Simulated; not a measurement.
Relaxed structures of C₂H₃AlB, doublet (PBE0-D4/def2-TZVP; forces vanish, vibrations not checked; lower isomers may exist, and structures with a doubtful reference or unclear bonds are left out; Å). Basis: def2-TZVPP; cores frozen in the correlated methods; orbitals are unrestricted.

Problem. Rank them by CCSD(T) energy, lowest first, and give each one's height above the lowest. Links in brackets join atoms within 1.22 times the sum of their covalent radii (1.1 for two metals). (To be estimated.)
A.
C₂H₃AlB ([AlH2][C]1[B][CH]1)
```
7
angstrom
Al -1.0770 0.9451 -0.3167
C 0.2277 -0.2665 0.4116
C 1.2936 -1.1027 0.2129
B 0.8289 -0.9847 1.5728
H -0.7346 2.4892 -0.3644
H -2.4764 0.3663 -0.7755
H 1.8760 -1.4148 -0.6439
```
B.
C₂H₃AlB ([AlH2][B]1[C][CH]1)
```
7
angstrom
Al -0.9746 0.9743 -1.0442
C 0.3416 -0.3999 1.8651
C 1.0910 -1.0262 0.9978
B 0.1065 -0.0948 0.3812
H -0.4758 2.4067 -1.5132
H -2.3190 0.3750 -1.6389
H 0.0378 -0.1871 2.8792
```
C.
C₂H₃AlB ([AlH2][C]1[BH][C]1)
```
7
angstrom
Al -1.0887 0.9375 -0.2310
C 0.1158 -0.2321 0.7016
C 0.8374 -0.9823 1.5130
B 1.2799 -1.0738 0.1265
H -0.6401 2.4374 -0.4341
H -2.3966 0.3017 -0.8450
H 1.8923 -1.3884 -0.8309
```

Solution. The calculation gives: C (0.000 eV), A (0.308 eV), B (0.492 eV). Heights count from the lowest.

No T1 diagnostic of these runs exceeds 0.021. ⟨S²⟩ of the unrestricted Hartree–Fock references: 0.76 to 0.78 (a pure state has 0.75).

For scale, one of the runs: CCSD(T)/def2-TZVPP, 177 basis functions, launched by `dft run in.yaml --threads 2 --pin off --events-out ev --progress --plain --max-ram 4352MiB`. Hardware: 2 CPU threads of an Arm Neoverse V1, shared host. Wall time 89 s; peak host memory 3.8 GiB.
